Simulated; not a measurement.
Harmonic frequencies (cm⁻¹) at PBE0-D4/def2-TZVP from the program: 55, 84, 116, 135, 160, 293, 388, 398, 610, 626, 706, 752, 782, 802, 847, 943, 949, 951, 956, 971, 1118, 1271, 1324, 1352, 1395, 1445, 1451, 1465, 1485, 2221, 2225, 2228, 3030, 3034, 3094, 3098, 3113, 3114, 3601.

Each molecule was computed in one conformer, which needn't be the lowest.

(1) Which molecule is it?
A. `CB(C)[SiH2]N`
B. `BN([SiH3])CC`
C. `CB(C)N[SiH3]`
D. `CB(N)C[SiH3]`

Results:

(1) C.

Wall times of runs on species here: PBE0-D4/def2-TZVP vibrational analysis (4 runs), 3.1 to 7.2 min each. They ran on 4 threads of Arm Neoverse N1 (where recorded). Some shared hosts; development build.
